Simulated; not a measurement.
Calculated with an electronic-structure code (gas phase, PBE0-D4/def2-TZVP geometries, no zero-point term in ΔE). CCSD(T)/CBS adds triple-zeta CCSD(T) − MP2 to the extrapolated MP2 energy (def2 sets, frozen cores). This one scheme is used for every species. Functionals use def2-TZVPP. B3LYP here is the variant with VWN-RPA as its local correlation; programs differ in this. HSE06 is defined as in plane-wave codes. Each species was taken in one conformer, which may not be the lowest.

Reaction (formal exchange of groups at a C–C bond): `CC1=C(F)C1` + `C[SiH3]` → `C[SiH2]C1=C(F)C1` + CH₄

```csv
level,ΔE (kJ/mol),difference from CCSD(T)/CBS
LDA (SPW92),-49.3,12.5
PBE-D4,-57.1,4.7
PBE0-D4,-56.6,5.2
r2SCAN0-D4,-60.3,1.5
PBE-QIDH,-57.8,4.0
BLYP,-56.7,5.1
r2SCAN,-61.6,0.2
B3LYP,-56.2,5.6
r2SCAN0,-59.1,2.7
HSE06,-54.1,7.7
LC-ωPBE,-53.0,8.8
CCSD/def2-SVP,-47.2,14.6
HF/def2-TZVPP,-53.7,8.1
MP2/def2-TZVPP,-64.0,-2.2
SCS-MP2/def2-TZVPP,-60.8,1.0
SCS-MP2/def2-QZVPP,-61.8,0.0
CCSD(T)/CBS,-61.8,0
```

(1) What do rigid-rotor, harmonic-oscillator terms from PBE0-D4/def2-TZVP frequencies (298.15 K, 1 bar) make of the CCSD(T)/CBS value? (An estimate is asked.)

Largest T1 diagnostic among the species: 0.011.

Results:

(1) The program gave: ΔZPE = +0.9 kJ/mol, ΔH = -57.9 kJ/mol, ΔS = -7 J/(mol·K), ΔG = -55.8 kJ/mol. Modes under 50 cm⁻¹ make the entropy rough.

In def2-TZVPP, CCSD(T) changes the Hartree–Fock value by −6.5 kJ/mol (the triples alone add −2.0 kJ/mol) and MP2 changes it by −10.3 kJ/mol. At CCSD(T), def2-SVP lies +13.4 kJ/mol from the extrapolated value and def2-TZVPP +1.7 kJ/mol.

CCSD(T)/CBS has its own doubt, a few kJ/mol and more with outer-core shells, so smaller differences from it don't rank the levels.

Wall times of runs on species here (5 to 13 atoms): PBE0-D4/def2-TZVPP single point (4 runs), 0.25 to 4 s each; CCSD(T)/def2-SVP single point (4 runs), 0.2 to 12 s each; PBE0-D4/def2-TZVP relaxation (4 runs), 0.85 to 48 s each; PBE0-D4/def2-TZVP vibrational analysis (4 runs), 1.7 s to 4 min each. They ran on 2 to 4 threads of Arm Neoverse V1 or Arm Neoverse V2 (where recorded). Some hosts were shared, and the program was a development build.
